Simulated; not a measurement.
Computed with an electronic-structure code on PBE0-D4/def2-TZVP structures; ΔE is electronic, products minus reactants. CCSD(T)/CBS is the MP2 limit (def2-TZVPP, def2-QZVPP) plus CCSD(T) − MP2 in def2-TZVPP, frozen cores. This one scheme is used for every species. DFT in def2-TZVPP. Each species was taken in one conformer, which may not be the lowest.

`BCCCl` + CH₄ → `CCCl` + `BC`  (formal exchange of groups at a C–C bond)

```csv
level,ΔE (kcal/mol)
LDA (SPW92),0.4
PBE-D4,0.3
ωB97X-V,0.3
PBE-QIDH,0.2
revPBE,-0.7
RPA@PBE/def2-TZVPP,0.6
CCSD/def2-TZVPP,0.4
MP2/CBS(def2),0.7
```

Task: What does CCSD(T)/CBS give? (Estimate.)

Result: the program gave: +0.5 kcal/mol. The listed levels differ from it by -0.1, -0.2, -0.2, -0.3, -1.2, 0.1, -0.1, 0.2 kcal/mol.

Task: What do rigid-rotor, harmonic-oscillator terms from PBE0-D4/def2-TZVP frequencies (298.15 K, 1 bar) make of the CCSD(T)/CBS value? (Best estimate.)

Result: Computed: ΔZPE = +0.6 kcal/mol, ΔH = +0.8 kcal/mol, ΔS = 26 J/(mol·K), ΔG = -1.1 kcal/mol.

Largest T1 diagnostic among the species: 0.009.

In def2-TZVPP, CCSD(T) changes the Hartree–Fock value by +1.3 kcal/mol (the triples alone add +0.3 kcal/mol) and MP2 changes it by +1.5 kcal/mol. Leaving LDA and LC-ωPBE aside and taking each functional with its dispersion term where it has one, the values, not all of them listed here, spread over 0.6 kcal/mol, from B2PLYP to BLYP-D4.

CCSD(T)/CBS has its own doubt, a few kJ/mol and more with outer-core shells, so smaller differences from it don't rank the levels.

Wall times of runs on species here (5 to 10 atoms): PBE0-D4/def2-TZVPP single point (4 runs), 0.25 to 2.8 s each; LC-wPBE/def2-TZVPP single point (3 runs), 1.5 to 2.5 s each; PBE0-D4/def2-TZVP relaxation (4 runs), 0.85 to 23 s each; PBE0-D4/def2-TZVP vibrational analysis (4 runs), 1.7 s to 2 min each. They ran on 2 threads of Arm Neoverse V1 or Arm Neoverse V2 (where recorded). Some hosts were shared, so the times are rough. The program was a development build.
